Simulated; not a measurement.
`C[N]1[CH2][SnH2]1`. Charge 0, multiplicity 1. Sn takes the def2 core potential.

Cartesian coordinates in Å:
```
C -1.1165 0.8835 -0.2269
N 0.0902 0.2397 -0.6924
C 1.1904 0.5678 -0.1256
Sn 0.8348 -1.8312 0.8998
H -1.0087 1.3590 0.7570
H -1.3813 1.6516 -0.9609
H -1.9329 0.1642 -0.1969
H 1.2537 1.2953 0.6931
H 2.1280 0.2047 -0.5458
H 0.8627 -2.7188 -0.6174
H -0.9204 -1.8159 1.0161
```

(1) What are the harmonic wavenumbers in cm⁻¹ at PBE0-D4/def2-TZVP (finite differences of forces, unscaled)? (Estimate.)

(2) Is this a minimum?

(3) Give the ideal-gas thermochemistry at 298.15 K and 1 bar (rigid rotor, harmonic oscillator; point group C1, symmetry number 1).

Answers

(1) The calculation gave: 89, 94, 155, 183, 246, 414, 458, 480, 761, 763, 980, 1032, 1115, 1128, 1234, 1422, 1454, 1469, 1495, 1656, 1752, 1767, 3007, 3032, 3086, 3156, 3157.

(2) Yes, all 27 modes are real.

(3) Zero-point energy 212.8 kJ/mol; H(298) − E = 234.2 kJ/mol; entropy 356.4 J/(mol·K), of which translation 172.4, rotation 112.0, vibration 71.9; G(298) − E = 127.9 kJ/mol. Modes under 100 cm⁻¹ are hindered rotations or soft bends, so the harmonic entropy is rough.

Wall times of runs on this molecule (11 atoms): PBE0-D4/def2-TZVP relaxation, 37 s; PBE0-D4/def2-TZVP vibrational analysis, 1.9 min. They ran on 4 threads of virtual AMD Turin. The hosts were shared with other jobs. The program was a development build.
